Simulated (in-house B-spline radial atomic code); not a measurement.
Orbital energies and mean radii along the 85-electron series, configuration [Xe] 4f14 5d10 5f5 6s2. The effective charge is n√(-2ε), a non-relativistic measure. Computed with a radial B-spline atomic code at the basis-set limit: non-relativistic Hartree-Fock, average of the configuration, point nuclei.

For ions that NIST doesn't list, the configuration is carried over from the isoelectronic series.

This level leaves out relativity, spin-orbit splitting included, which matters for heavy ions.

```tsv
ion	Z	energy of 4p (Eh)	mean radius of 4p (bohr)	energy of 5p (Eh)	mean radius of 5p (bohr)	energy of 4d (Eh)	mean radius of 4d (bohr)	effective charge of 4p
Fm15+	100	-60.727	0.32434	-20.643	0.67096	-49.988	0.31755	44.083
Md16+	101	-63.512	0.31998	-22.118	0.65818	-52.585	0.31289	45.082
No17+	102	-66.366	0.31572	-23.637	0.64588	-55.251	0.30837	46.084
Lr18+	103	?	?	?	?	?	?	?
Rf19+	104	-72.28	0.30753	-26.81	0.62263	-60.786	0.29969	48.093
Db20+	105	-75.339	0.30359	-28.461	0.61163	-63.656	0.29553	49.1
Sg21+	106	-78.465	0.29974	-30.157	0.60102	-66.592	0.29148	50.109
Bh22+	107	?	?	?	?	?	?	?
Hs23+	108	?	?	?	?	?	?	?
Mt24+	109	-88.245	0.28873	-35.5	0.57136	-75.8	0.27995	53.14
```

Fill in the row of Lr18+.

energy of 4p (Eh): -69.289; mean radius of 4p (bohr): 0.31158; energy of 5p (Eh): -25.201; mean radius of 5p (bohr): 0.63403; energy of 4d (Eh): -57.985; mean radius of 4d (bohr): 0.30397; effective charge of 4p: 47.088.

Fill in the row of Bh22+.

energy of 4p (Eh): -81.659; mean radius of 4p (bohr): 0.29598; energy of 5p (Eh): -31.895; mean radius of 5p (bohr): 0.59079; energy of 4d (Eh): -69.595; mean radius of 4d (bohr): 0.28754; effective charge of 4p: 51.118.

Fill in the row of Hs23+.

energy of 4p (Eh): -84.918; mean radius of 4p (bohr): 0.29231; energy of 5p (Eh): -33.676; mean radius of 5p (bohr): 0.5809; energy of 4d (Eh): -72.665; mean radius of 4d (bohr): 0.2837; effective charge of 4p: 52.129.

How does the screening of 4p change?

Z less the effective charge goes from 55.92 at Z = 100 to 55.86 at Z = 109.

Time and hardware: 10 timed runs behind this needed 0.08 to 0.15 s of wall time each (median 0.13 s), on one thread (processor not recorded).
